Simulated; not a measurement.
Reactions of AlBrH₄OSi, SMILES `[AlH2][O][SiH2]Br`.

Calculated with an electronic-structure code (gas phase, PBE0-D4/def2-TZVP geometries, no zero-point term in ΔE). CBS: MP2 limit from def2 TZ/QZ plus the TZ coupled-cluster correction, frozen cores. This one scheme is used for every species. Double bonds are as drawn, so ΔE can hold a change between cis and trans. Functionals use def2-TZVPP. B3LYP here is the variant with VWN-RPA as its local correlation; programs differ in this. For Br, Ge outer-core shells are correlated without core-valence functions, which leaves a few kJ/mol of doubt a bond. Scalar relativity is left out up to krypton. One conformer a species, not always the lowest.

```tsv
reaction	B3LYP-D4 (kcal/mol)	CCSD(T)/CBS(def2) (kcal/mol)
`[AlH2][O][SiH2]Br` + `O[SiH2]OCF` → `O[SiH2][O][AlH2]` + `FCO[SiH2]Br`	0.2	0.1
`[AlH2][O][SiH2]Br` + `C=N` → `C=N[SiH2]Br` + `[OH][AlH2]`	20.0	20.3
`[AlH2][O][SiH2]Br` + `OC/N=C\F` → `O[SiH](Br)[O][AlH2]` + `C/N=C\F`	-44.5	-45.4
`[AlH2][O][SiH2]Br` + `C#CO[SiH3]` → `[AlH2][O][SiH3]` + `C#CO[SiH2]Br`	3.6	3.4
`[AlH2][O][SiH2]Br` + `OCF` → `FCO[SiH2]Br` + `[OH][AlH2]`	7.1	7.0
`[AlH2][O][SiH2]Br` + `C/C=C/CF` → `C/C=[CH]/[AlH2]` + `FCO[SiH2]Br`	42.6	43.6
`[AlH2][O][SiH2]Br` + `OC(F)[SiH3]` → `OC(F)[SiH2]Br` + `[AlH2][O][SiH3]`	3.1	3.3
`[AlH2][O][SiH2]Br` + `B[CH](C)[GeH3]` → `C[CH]([AlH2])[GeH3]` + `BO[SiH2]Br`	13.8	14.0
`[AlH2][O][SiH2]Br` + `[SiH3]CCBr` → `BrC[SiH2]Br` + `[AlH2][O]C[SiH3]`	45.7	47.7
`[AlH2][O][SiH2]Br` + `CC[SiH3]` → `[SiH3]C[SiH2]Br` + `C[O][AlH2]`	37.9	39.0
```

Largest T1 diagnostic: 0.013, for `[AlH2][O]C[SiH3]`.

Wall-clock times of runs on species here (5 to 13 atoms): PBE0-D4/def2-TZVPP single point (27 runs), 0.7 to 4.9 s each; B3LYP-D4/def2-TZVPP single point (27 runs), 0.85 to 8 s each; PBE0-D4/def2-TZVP vibrational analysis (18 runs), 11 s to 3.6 min each; CCSD(T)/def2-TZVPP single point (27 runs), 2.5 s to 9.1 min each. They ran on 2 to 4 threads of various Arm Neoverse and Intel Xeon processors (where recorded). Some hosts were shared, so the times are rough. The program was a development build.
